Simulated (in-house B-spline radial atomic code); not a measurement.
Ionisation energies along the 99-electron series, configuration 1s2 2s2 2p6 3s2 3p6 3d10 4s2 4p6 4d10 4f14 5s2 5p6 5d10 5f5/2(6) 5f7/2(7) 6s2 6p6, as differences of self-consistent energies. Dirac energy differences include first-order Breit, QED and recoil terms. NIST's values go from ground level to ground level; the uncertainty of those that are theory runs from under 0.1 % in few-electron ions to several per cent in heavy many-electron ones. Computed with a B-spline radial code for spherical atoms: Dirac-Hartree-Fock, jj configuration that fills j = l - 1/2 first, finite nuclei.

A number in brackets counts the electrons of a j subshell.

```tsv
ion	configuration after	ionisation energy (eV)	IE/(q+1)² (eV)	-ε less Coulomb ΔSCF (eV)	Breit and QED recoil part (eV)	tabulated value (eV)	tabulated kind	computed minus tabulated (eV)
Md2+	[Rn] 5f5/2(6) 5f7/2(6)	23.06	2.5625	3.5726	0.15918	24.3	semi-empirical	-1.24
No3+	[Rn] 5f5/2(6) 5f7/2(6)	40.52	2.5328	3.3987	0.1859	41.5	semi-empirical	-0.98
Lr4+	[Rn] 5f5/2(6) 5f7/2(6)	?	?	?	?	?	tabulated theory	?
Rf5+	[Rn] 5f5/2(6) 5f7/2(6)	80.86	2.2461	3.1877	0.22591	77	tabulated theory	3.86
Db6+	[Rn] 5f5/2(6) 5f7/2(6)	?	?	?	?	?	tabulated theory	?
Sg7+	[Rn] 5f5/2(6) 5f7/2(6)	127.50	1.9921	-	0.25623	122	tabulated theory	5.50
```

(1) Fill in the row of Lr4+.

(2) Fill in the row of Db6+.

Answers

(1) ionisation energy (eV): 59.85; IE/(q+1)² (eV): 2.394; -ε less Coulomb ΔSCF (eV): 3.2784; Breit and QED recoil part (eV): 0.2075; tabulated value (eV): 56; computed minus tabulated (eV): 3.85.

(2) ionisation energy (eV): 103.44; IE/(q+1)² (eV): 2.1109; -ε less Coulomb ΔSCF (eV): 3.1162; Breit and QED recoil part (eV): 0.24199; tabulated value (eV): 98.9; computed minus tabulated (eV): 4.54.

Cost: 12 timed runs behind this took 1.2 to 2 s of wall time each (median 1.4 s), on one thread (processor not recorded).
